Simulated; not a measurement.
A nudged elastic band was laid between two geometries of FGeH₄N (7 atoms, charge 0, multiplicity 1).

The calculation used RKS B3LYP-D4/def2-SVP.

```yaml
movable_images: 9
climbing_image: yes
spring: 5.0 eV/Å²
optimiser: quadratic models (default)
start_path: through a guess of the saddle point
force_threshold: 0.05 eV/Å
iteration_limit: 60
end_points: relaxed
```

Image 0:

```xyz
7
Properties=species:S:1:pos:R:3
Ge -0.157 -0.428 0.521
F 1.475 -0.718 1.115
N -0.158 0.699 -0.906
H 0.283 0.353 -1.756
H -0.684 -1.798 0.073
H -0.907 0.239 1.683
H 0.149 1.653 -0.729
```

Image 10:

```xyz
7
Properties=species:S:1:pos:R:3
Ge -0.758 -0.135 0.678
F 1.823 -1.012 -1.063
N 0.119 0.807 -0.452
H 1.315 -0.200 -1.003
H -0.339 -1.586 0.896
H -1.959 0.355 1.512
H -0.202 1.770 -0.569
```

Task: What changes between the two ends?

Result: Bonds broken: Ge1–F2, N3–H4. Bonds formed: F2–H4. FGeH4N becomes FH + GeH3N.

Task: Give the energies along the band, and the barrier.

Result: The run converged. The highest image is number 6 of 0 to 10, 266.1 kJ/mol above the first end and 17.5 kJ/mol above the last; the last end lies 248.6 kJ/mol above the first. Neighbouring images differ by up to 1.3 eV, so the band resolves the path poorly. A vibrational analysis at the climbing image gives one clearly imaginary mode, 268i cm⁻¹: a first-order saddle point. The orbitals stay closed-shell, which can raise the energy where a bond breaks towards radicals; this wasn't checked here.

| image | path coordinate (Å) | energy (kJ/mol) | Ge1–F2 (Å) | N3–H4 (Å) | F2–H4 (Å) |
| --- | --- | --- | --- | --- | --- |
| 0 | 0.00 | 0.0 | 1.76 | 1.02 | 3.29 |
| 1 | 0.40 | 2.3 | 1.76 | 1.02 | 3.10 |
| 2 | 0.80 | 8.4 | 1.76 | 1.02 | 2.81 |
| 3 | 1.20 | 21.8 | 1.76 | 1.02 | 2.36 |
| 4 | 1.61 | 65.8 | 1.81 | 1.04 | 1.84 |
| 5 | 2.01 | 192.8 | 2.03 | 1.20 | 1.39 |
| 6 | 2.41 | 266.1 | 2.30 | 1.57 | 1.03 |
| 7 | 2.97 | 260.6 | 2.75 | 1.73 | 0.96 |
| 8 | 3.52 | 255.1 | 3.01 | 1.70 | 0.96 |
| 9 | 4.08 | 250.5 | 3.17 | 1.67 | 0.96 |
| 10 | 4.63 | 248.6 | 3.23 | 1.66 | 0.96 |

Task: What is the geometry of the highest image?

Result: 
```xyz
7
Properties=species:S:1:pos:R:3
Ge -0.611 -0.276 0.393
F 1.646 -0.572 0.071
N -0.187 0.661 -1.014
H 1.202 0.038 -0.634
H -0.862 -1.777 0.228
H -0.930 0.254 1.813
H -0.258 1.671 -0.857
```

Run time: 3.4 min on 2 threads of Intel(R) Xeon(R) Platinum 8488C (Sapphire Rapids), with other jobs on the host, peak memory 0.18 GiB.
